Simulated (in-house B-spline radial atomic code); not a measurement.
Po⁶⁺. Computed with a B-spline radial atomic code. Model: all-electron spherical atom, spin shells full or empty, radial basis limit, no spin-orbit coupling, Breit or QED, empty-state partial waves extrapolated as (l+1/2)^-4, RPA, G0W0 and static COHSEX of the highest shell as one setting changes (uncorrelated shells keep exact exchange).

Without the two-electron picture change, core correlation of heavy ions comes too large.

Given: element Po; charge 6; filled core Xe; hamiltonian one-electron scalar X2C; mean-field start LDA VWN5; highest l of empty states 9; nuclear rms radius 5.5628 fm; highest mean-field shell 5d.

Shell: 4f 7 7, 5d 5 5 (electrons up and down).

| lowest nl shells left uncorrelated | RPA correlation energy (hartree) | G0W0 level (eV) | G0W0 minus most complete (meV) | COHSEX level (eV) | linearised minus solved G0W0 (meV) |
| --- | --- | --- | --- | --- | --- |
| 0 | -7.1291 | -111.1 | 0 | -114.65 | -26.5 |
| 1 | -6.8751 | -111.1 | 0.1 | -114.65 | -26.5 |
| 2 | -6.6569 | -111.1 | 1 | -114.65 | -26.5 |
| 3 | -6.0275 | -111.1 | 2.8 | -114.66 | -26.5 |
| 4 | -5.8248 | -111.09 | 4.2 | -114.66 | -26.5 |
| 5 | -5.1969 | -111.09 | 8.6 | -114.66 | -26.5 |
| 6 | ? | ? | ? | ? | ? |
| 7 | -3.9595 | -111.08 | 20.2 | -114.62 | -26.4 |
| 8 | -3.3855 | -111.09 | 9.4 | -114.62 | -26.5 |
| 9 | -2.4142 | -111.2 | -98 | -114.79 | -27.1 |
| 10 | ? | ? | ? | ? | ? |
| 11 | -0.90468 | -110.96 | 138.6 | -114.2 | -25.8 |
| 12 | -0.5127 | -111.45 | -354.1 | -114.66 | -29.3 |

**Question.** What follows for lowest nl shells left uncorrelated = 10?

**Answer.** RPA correlation energy -1.0405 hartree; G0W0 level -110.94 eV; G0W0 minus most complete 161.3 meV; COHSEX level -114.21 eV; linearised minus solved G0W0 -25.6 meV.

**Question.** What follows for lowest nl shells left uncorrelated = 6?

**Answer.** RPA correlation energy -4.1513 hartree; G0W0 level -111.08 eV; G0W0 minus most complete 22.5 meV; COHSEX level -114.62 eV; linearised minus solved G0W0 -26.4 meV.

Cost: 13 timed runs behind this took 1.7 to 7.9 s of wall time each (median 4.8 s), on one thread of Arm Neoverse N1. The hosts were shared with other jobs.
